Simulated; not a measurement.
The numbers below are computed, except where a source is named.
Tm2+, configuration [Xe] 4f13 (the NIST ground configuration).

Level of theory: scalar-relativistic Kohn-Sham, Wu-Cohen GGA, spin-polarised, spherical densities, finite nucleus; open shells are filled with parallel spins first (spin-orbit coupling, left out, can overturn this in heavy ions); Fermi nuclear charge, rms radius 5.2256 fm (a radial shooting solver on a logarithmic mesh with Libxc functionals).

Energy parts (hartree):
part                       energy
total                 -13564.2915
kinetic                14739.7806
electron-nucleus      -33302.3495
Hartree                 5282.0649
exchange-correlation    -283.7875

Orbitals (lengths in bohr, moments of r in powers of bohr; <r^-3> diverges for s and p1/2):
1s up: occ. 1; eigenvalue (hartree) -2178.658; <r> 0.02002; <r^4> 8.083e-07
1s down: occ. 1; eigenvalue (hartree) -2178.658; <r> 0.02002; <r^4> 8.083e-07
2s up: occ. 1; eigenvalue (hartree) -368.0272; <r> 0.08489; <r^4> 0.0001249
2s down: occ. 1; eigenvalue (hartree) -368.0267; <r> 0.08489; <r^4> 0.0001249
2p up: occ. 3; eigenvalue (hartree) -325.1002; <r> 0.07541; <r^4> 0.00009539; <r^-3> 15130
2p down: occ. 3; eigenvalue (hartree) -325.0999; <r> 0.07541; <r^4> 0.00009539; <r^-3> 15130
3s up: occ. 1; eigenvalue (hartree) -83.12199; <r> 0.2210; <r^4> 0.004697
3s down: occ. 1; eigenvalue (hartree) -83.10581; <r> 0.2210; <r^4> 0.004695
3p up: occ. 3; eigenvalue (hartree) -70.11745; <r> 0.2203; <r^4> 0.004972; <r^-3> 3280
3p down: occ. 3; eigenvalue (hartree) -70.10131; <r> 0.2203; <r^4> 0.004969; <r^-3> 3281
3d up: occ. 5; eigenvalue (hartree) -54.03228; <r> 0.1999; <r^4> 0.003889; <r^-3> 433.2
3d down: occ. 5; eigenvalue (hartree) -54.01989; <r> 0.1998; <r^4> 0.003886; <r^-3> 433.3
4s up: occ. 1; eigenvalue (hartree) -16.80659; <r> 0.4979; <r^4> 0.1141
4s down: occ. 1; eigenvalue (hartree) -16.77317; <r> 0.4980; <r^4> 0.1142
4p up: occ. 3; eigenvalue (hartree) -12.53194; <r> 0.5285; <r^4> 0.1515; <r^-3> 742.4
4p down: occ. 3; eigenvalue (hartree) -12.49912; <r> 0.5286; <r^4> 0.1516; <r^-3> 742.2
4d up: occ. 5; eigenvalue (hartree) -6.85017; <r> 0.5718; <r^4> 0.2362; <r^-3> 82.40
4d down: occ. 5; eigenvalue (hartree) -6.81813; <r> 0.5719; <r^4> 0.2367; <r^-3> 82.34
4f up: occ. 7; eigenvalue (hartree) -0.65968; <r> 0.7953; <r^4> 2.468; <r^-3> 11.49
4f down: occ. 6; eigenvalue (hartree) -0.63193; <r> 0.8032; <r^4> 2.669; <r^-3> 11.40
5s up: occ. 1; eigenvalue (hartree) -2.50785; <r> 1.228; <r^4> 4.329
5s down: occ. 1; eigenvalue (hartree) -2.49267; <r> 1.231; <r^4> 4.368
5p up: occ. 3; eigenvalue (hartree) -1.53078; <r> 1.459; <r^4> 9.248; <r^-3> 91.22
5p down: occ. 3; eigenvalue (hartree) -1.51990; <r> 1.464; <r^4> 9.369; <r^-3> 90.40
5d up: occ. 0; eigenvalue (hartree) -0.49325; <r> 2.412; <r^4> 85.91; <r^-3> 3.714
5d down: occ. 0; eigenvalue (hartree) -0.48966; <r> 2.428; <r^4> 88.16; <r^-3> 3.640
6s up: occ. 0; eigenvalue (hartree) -0.54847; <r> 3.270; <r^4> 209.8
6s down: occ. 0; eigenvalue (hartree) -0.54691; <r> 3.279; <r^4> 212.1
6p up: occ. 0; eigenvalue (hartree) -0.37734; <r> 4.085; <r^4> 514.0; <r^-3> 10.77
6p down: occ. 0; eigenvalue (hartree) -0.37657; <r> 4.097; <r^4> 519.8; <r^-3> 10.70

The highest occupied level is 4f down at -17.196 eV. The electron density at the nucleus is 1.002e+06 e/bohr^3 (large components only). Summed over all electrons, <r^2> = 36.58 bohr^2, which gives a Langevin (diamagnetic) susceptibility term of -29 x 10^-6 cm^3/mol. For comparison, the ionisation energy in NIST's Atomic Spectra Database is 23.66 eV (semi-empirical). In exact Kohn-Sham theory the highest level is minus the ionisation energy, but local and semilocal functionals leave it too shallow, through self-interaction and a potential that decays too fast; potentials with the right tail come closer. The spin density at the nucleus is 0.123 e/bohr^3 (1s 0.002, 2s -0.265, 3s -3.223, 4s 0.754, 5s 2.854). Spin moment in Bohr magnetons: 1. The density falls to 0.001 e/bohr^3 at r = 3.31 bohr.

Timing: the calculation behind this took 0.4 s (wall time) on one thread (processor not recorded).
